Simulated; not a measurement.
Exchange energies: the exact (Fock) value of the Kohn-Sham orbitals and density-functional approximations, in hartree. Species: N [He] 2s2 2p3; Cd [Kr] 4d10 5s2; B3+ [He]; Bk4+ [Rn] 5f7; Ag [Kr] 4d10 5s1. All-electron calculation, non-relativistic Kohn-Sham, LDA (Slater exchange, Perdew-Wang correlation), spin-polarised, spherical densities, point nucleus. Program: a radial shooting solver on a logarithmic mesh with Libxc functionals. Every spin shell is full or empty, so the densities are truly spherical. Functionals are evaluated on that one density, not self-consistently.

| functional | N | Cd | B3+ | Bk4+ | Ag |
|---|---|---|---|---|---|
| exact | -6.54345 | -148.688 | -2.87054 | -469.147 | -143.783 |
| LDA | -5.8570 | -141.44 | -2.4669 | -452.73 | -136.72 |
| B88 | -6.5472 | -148.80 | -2.8555 | -469.36 | -143.90 |
| revPBE | -6.5588 | -148.34 | -2.8633 | -467.88 | -143.46 |
| RPBE | -6.5754 | -148.42 | -2.8700 | -468.01 | -143.54 |
| OPTX | -6.5481 | -150.52 | -2.8605 | -479.04 | -145.54 |
| EV93 | -6.7534 | -148.35 | -2.9904 | -466.49 | -143.48 |
| TPSS | -6.5779 | -148.35 | -2.8756 | -466.88 | -143.48 |
| SCAN | -6.5547 | -149.00 | -2.8760 | -469.13 | -144.10 |
| r2SCAN | -6.5468 | -148.60 | -2.8760 | -468.05 | -143.71 |
| Tao-Mo | -6.5731 | -147.57 | -2.8780 | -465.22 | -142.72 |

Cost: 5 timed runs behind this took 0.07 to 0.42 s of wall time each (median 0.22 s), on one thread (processor not recorded).
